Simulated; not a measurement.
Results of a calculation; reference values are marked as such.
All-electron atom: Og in [Rn] 5f14 6d10 7s2 7p6 (a chosen configuration; the ground configuration is not known). Level of theory: Dirac Kohn-Sham, BLYP, spin-unpolarised, spherical densities, finite nucleus; Fermi nuclear charge, rms radius 6.14 fm (estimated from 0.836 A^(1/3) + 0.57 fm) (a radial shooting solver on a logarithmic mesh with Libxc functionals).

Unscreened Slater integrals over Kohn-Sham orbitals (hartree). Large and small components are both included.

| integral | value |
|---|---|
| F0(7p3/2,7p3/2) | 0.30221 |
| F2(7p3/2,7p3/2) | 0.16203 |
| F0(7p3/2,7p1/2) | 0.34698 |
| G2(7p3/2,7p1/2) | 0.14181 |
| F0(7p3/2,7s1/2) | 0.35958 |
| G1(7p3/2,7s1/2) | 0.13845 |
| F0(7p3/2,6d5/2) | 0.37565 |
| F2(7p3/2,6d5/2) | 0.11938 |
| G1(7p3/2,6d5/2) | 0.041371 |
| G3(7p3/2,6d5/2) | 0.035635 |
| F0(7p1/2,7p1/2) | 0.43121 |
| F0(7p1/2,7s1/2) | 0.46027 |
| G1(7p1/2,7s1/2) | 0.31216 |
| F0(7p1/2,6d5/2) | 0.50266 |
| G3(7p1/2,6d5/2) | 0.11753 |
| F0(7s1/2,7s1/2) | 0.49766 |
| F0(7s1/2,6d5/2) | 0.55721 |
| G2(7s1/2,6d5/2) | 0.19390 |
| F0(6d5/2,6d5/2) | 0.67021 |
| F2(6d5/2,6d5/2) | 0.36155 |
| F4(6d5/2,6d5/2) | 0.24602 |

Timing: the calculation behind this took 0.23 s (wall time) on one thread (processor not recorded).
